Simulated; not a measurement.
Reactions of `OC1([SiH3])[SiH2]S1`.

Program: an electronic-structure code. Geometries: PBE0-D4/def2-TZVP. ΔE: electronic, gas phase. CBS: MP2 limit from def2 TZ/QZ plus the TZ coupled-cluster correction, frozen cores. This one scheme is used for every species. DFT in def2-TZVPP. B3LYP here is the variant with VWN-RPA as its local correlation; programs differ in this. def2 core potentials past Kr. For Cd, I outer-core shells are correlated without core-valence functions, which leaves a few kJ/mol of doubt a bond. One conformer a species, not always the lowest.

| reaction | CCSD(T)/CBS(def2) (kcal/mol) |
| --- | --- |
| `OC1([SiH3])[SiH2]S1` + `NC(O)=S` → `OC(=S)N[SiH3]` + `OC1[SiH2]S1` | ? |
| `OC1([SiH3])[SiH2]S1` + `[OH][Cd][O][SiH3]` → `[SiH3][O][Cd][O][SiH3]` + `OC1[SiH2]S1` | -24.8 |
| `OC1([SiH3])[SiH2]S1` + `OC(O)(O)O` → `OC(O)(O)O[SiH3]` + `OC1[SiH2]S1` | -19.1 |
| `OC1([SiH3])[SiH2]S1` + `CO[SiH2]S` → `CO[SiH2]S[SiH3]` + `OC1[SiH2]S1` | -16.4 |
| `OC1([SiH3])[SiH2]S1` + HI → `[SiH3]I` + `OC1[SiH2]S1` | -20.2 |
| `OC1([SiH3])[SiH2]S1` + `[OH][Al]([F])[F]` → `[F][Al]([F])[O][SiH3]` + `OC1[SiH2]S1` | ? |

Q: Fill in the missing values. (Estimate.)

A: the program gave: `OC1([SiH3])[SiH2]S1` + `NC(O)=S` → `OC(=S)N[SiH3]` + `OC1[SiH2]S1`: -13.2 kcal/mol; `OC1([SiH3])[SiH2]S1` + `[OH][Al]([F])[F]` → `[F][Al]([F])[O][SiH3]` + `OC1[SiH2]S1`: -25.3 kcal/mol.

Largest T1 diagnostic: 0.016, for `[OH][Cd][O][SiH3]`.

Wall times of runs on species here: PBE0-D4/def2-TZVP vibrational analysis (11 runs), 3.6 s to 3.7 min each. They ran on 2 to 4 threads of AMD EPYC 7R13 or Arm Neoverse V1 (where recorded), plus one NVIDIA H100 GPU for 2 of the runs. Some shared hosts and GPUs; development build.
